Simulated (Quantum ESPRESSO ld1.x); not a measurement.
All-electron atom: the californium ion Cf80+ in [Ar] (the NIST ground configuration). All-electron calculation, Dirac Kohn-Sham, PBE, spin-unpolarised, spherical densities, point nucleus. Program: ld1.x of Quantum ESPRESSO 7.5.

Normalised radial functions P(r) = r R(r) (large component), r in bohr:

```
   r/bohr * 3d3/2 (the largest magnitude, 3.05, reaches the edge; | marks zero)
 0.001827 *
 0.002304 *
 0.002906 *
 0.003665 *
 0.004622 *
 0.005829 *
 0.007351 |*
  0.00927 |*
  0.01169 | *
  0.01474 |  *
  0.01859 |     *
  0.02345 |        *
  0.02957 |              *
  0.03729 |                     *
  0.04703 |                               *
  0.05931 |                                         *
   0.0742 |                                                  *
  0.09358 |                                                      *
    0.118 |                                                   *
   0.1488 |                                        *
   0.1877 |                         *
   0.2367 |           *
   0.2985 |   *
   0.3765 |*
   0.4747 *
   0.5987 *
   0.7551 *
```

3d3/2 (empty): eigenvalue -10859.3 eV, 0 radial nodes, <r> = 0.114 bohr, 90 % of the charge inside 0.175 bohr.

The calculation behind this took 1.3 s (wall time) on one thread (processor not recorded).
